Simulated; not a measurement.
Neutral bohrium, 107 electrons, occupied as [Rn] 5f14 6d6 7s1 (not the ground configuration). Calculated with a radial shooting solver on a logarithmic mesh with Libxc functionals: scalar-relativistic Kohn-Sham, BLYP, spin-polarised, spherical densities, finite nucleus; open shells are filled with parallel spins first (spin-orbit coupling, left out, can overturn this in heavy ions); Fermi nuclear charge, rms radius 5.97 fm (estimated from 0.836 A^(1/3) + 0.57 fm).

Normalised radial functions P(r) = r R(r), r in bohr:

r         7s down
0.002955   0.0529
0.004135   0.0523
0.00574    0.0453
0.008033   0.0286
0.01124    0.0007
0.01573   -0.0356
0.02184   -0.0674
0.03056   -0.0738
0.04276   -0.0306
0.05983    0.0538
0.08372    0.1062
0.1162     0.0370
0.1626    -0.1125
0.2276    -0.1100
0.3185     0.1111
0.4421     0.1838
0.6186    -0.1027
0.8657    -0.3077
1.211     -0.0432
1.695      0.4199
2.353      0.6467
3.293      0.5586
4.608      0.3194
6.448      0.1182
8.951      0.0265
12.53      0.0028
17.53      0.0001

7s down (empty): eigenvalue -5.666 eV, 6 radial nodes at r = 0.0113, 0.0488, 0.126, 0.273, 0.562, 1.25 bohr, <r> = 3.04 bohr, 90 % of the charge inside 4.56 bohr.

Cost: the calculation behind this took 0.43 s of wall time on one thread (processor not recorded).
